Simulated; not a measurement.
Abstraction of F: Si2H3F3 + GeH2F → SiH(SiH2)F2 + GeH2F2

Species: Si2H3F3 `F[SiH2][SiH](F)F`, singlet; GeH2F `[F][GeH2]`, doublet; SiH(SiH2)F2, doublet; GeH2F2 (difluorogermane) `[F][GeH2][F]`, singlet. A radical takes F: the energy is the difference in strength between the Si–F bond broken and the Ge–F bond made.

Shapes, held fixed at every level: PBE0-D4/def2-TZVP. Flexible molecules stand in one conformer, not always the lowest. Programs: an electronic-structure code. Electronic energies: no zero-point or thermal term.

**Question.** Estimate ΔE of this reaction.

**Answer.** The highest level, CCSD(T)/def2-TZVPP, gives ΔE = +45.2 kJ/mol; the levels span +45.2 to +60.4. The column of differences is taken from that level and isn't an error. No measured value is set beside it here. Open shells run unrestricted. Relativity is left out for Ge. Outer-core shells of Ge are correlated, in sets that cover them unevenly. Core time is wall time times threads, on shared x86 and Arm servers, and rough.

```
               level                    kind  ΔE (kJ/mol)  less CCSD(T)/def2-TZVPP core time (sum over the molecules)
       HF/def2-TZVPP            Hartree–Fock        +56.2                    +11.0                                  –
   PBE-D4/def2-TZVPP                     GGA        +48.8                     +3.6                               23 s
r2SCAN-D4/def2-TZVPP                meta-GGA        +46.9                     +1.7                               53 s
  PBE0-D4/def2-TZVPP           global hybrid        +48.5                     +3.3                               29 s
  wB97M-V/def2-TZVPP  range-separated hybrid        +60.4                    +15.2                            1.8 min
   B2PLYP/def2-TZVPP           double hybrid        +54.5                     +9.3                               44 s
  CCSD(T)/def2-TZVPP   coupled cluster or CI        +45.2                      0.0                             17 min
```

Cost: 27 timed runs behind this (inputs of 4 to 8 atoms) took 1.4 s to 2.3 min of wall time each (median 3.7 s), on 2 to 4 threads of AMD EPYC 7R13 or Arm Neoverse V2 (where recorded), plus one NVIDIA H100 GPU for one of the runs. Among them: PBE-D4/def2-TZVPP single point (4 runs, 4 to 8 atoms), 1.4 to 6.5 s each on 2 to 4 threads; PBE0-D4/def2-TZVP vibrational analysis (3 runs, 4 to 7 atoms), 15 s to 2.3 min each on 2 threads. The times give a sense of scale, and aren't a controlled comparison. Some hosts and some GPUs were shared, and the program was a development build.
